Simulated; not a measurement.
Values are calculated unless marked as measured or tabulated.
Ir0.5-, configuration [Xe] 4f14 5d(up 4.75, down 4.75) (fractional occupations, a model configuration). Level of theory: scalar-relativistic Kohn-Sham, BLYP, spin-polarised, spherical densities, finite nucleus; Fermi nuclear charge, rms radius 5.4032 fm (a radial shooting solver on a logarithmic mesh with Libxc functionals).

Radial electron density D(r) = 4 pi r^2 rho(r):

r (bohr),D(r) (e/bohr)
0.0008793,7.587
0.001024,9.545
0.001182,11.82
0.001376,14.75
0.001589,18.12
0.00185,22.37
0.002137,27.15
0.002488,33.06
0.002873,39.51
0.003345,47.21
0.003863,55.27
0.004497,64.41
0.005193,73.37
0.006046,82.72
0.006982,90.93
0.008128,98.25
0.009387,103.3
0.01093,106.0
0.01262,105.9
0.01469,103.3
0.0171,99.21
0.01975,95.57
0.023,94.15
0.02656,96.95
0.03092,105.2
0.03571,117.2
0.04157,131.0
0.04801,140.7
0.05589,143.1
0.06455,136.7
0.07514,124.1
0.08678,113.7
0.101,111.4
0.1167,118.9
0.1358,129.6
0.1569,131.6
0.1826,118.2
0.2109,95.63
0.2455,75.64
0.2835,70.55
0.3301,77.57
0.3843,84.08
0.4438,79.49
0.5167,63.50
0.5967,45.52
0.6946,31.21
0.8022,23.82
0.9339,19.95
1.079,17.09
1.256,13.63
1.45,10.18
1.688,7.008
1.95,4.745
2.27,3.078
2.621,2.004
3.051,1.238
3.524,0.7551
4.103,0.4272
4.738,0.2367
5.516,0.1195
6.37,0.05882
7.416,0.02594

D(r) has 4 maxima, at r = 0.0117, 0.0537, 0.150, 0.390 bohr, and minima at 0.0226, 0.0963, 0.277 bohr, inside which lie 1.90, 11.01, 29.94 electrons.

The run behind this took 2.1 s on one thread (processor not recorded).
